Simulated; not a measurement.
Gas-phase electronic energies from the program, PBE0-D4/def2-TZVP geometries. CCSD(T)/CBS is the MP2 limit (def2-TZVPP, def2-QZVPP) plus CCSD(T) − MP2 in def2-TZVPP, frozen cores. This one scheme is used for every species. DFT in def2-TZVPP.

`C[SiH]([AlH2])Cl` + SiH₄ → `[AlH2][SiH]([SiH3])Cl` + CH₄  (formal exchange of groups at the Si–C bond)

```csv
level,ΔE (kJ/mol)
LDA (SPW92),-19.4
revPBE-D4,-22.7
r2SCANh-D4,-16.5
BHLYP-D4,-11.3
ωB97M-V,-6.7
PBE,-23.0
r2SCAN0,-14.6
SCS-MP2/def2-QZVPP,-4.6
```

Task: What does CCSD(T)/CBS give? (An estimate is asked.)

Result: The calculation gave: -11.7 kJ/mol. The listed levels differ from it by -7.7, -11.0, -4.8, 0.4, 5.0, -11.3, -2.9, 7.1 kJ/mol.

Largest T1 diagnostic among the species: 0.012.

From BLYP to BHLYP (50 % exact exchange), in def2-TZVPP and without D4, ΔE moves by +7.5 kJ/mol. In def2-TZVPP, CCSD(T) changes the Hartree–Fock value by −9.0 kJ/mol (the triples alone add −1.7 kJ/mol) and MP2 changes it by −4.8 kJ/mol. Leaving LDA and LC-ωPBE aside and taking each functional with its dispersion term where it has one, the values, not all of them listed here, spread over 17.8 kJ/mol, from PBE-D4 to ωB97M-V. LDA lies +3.6 kJ/mol from PBE without D4.

CCSD(T)/CBS has its own doubt, a few kJ/mol and more with outer-core shells, so smaller differences from it don't rank the levels.

Wall-clock times of runs on species here (5 to 10 atoms): revPBE-D4/def2-TZVPP single point (4 runs), 0.25 to 3.9 s each; LC-wPBE/def2-TZVPP single point (2 runs), 4.4 to 5.5 s each; wB97M-V/def2-TZVPP single point (4 runs), 0.9 to 24 s each; CCSD(T)/def2-TZVPP single point (4 runs), 0.55 s to 8.1 min each. They ran on 2 threads of Arm Neoverse V1 (where recorded). Some hosts were shared, and the program was a development build.
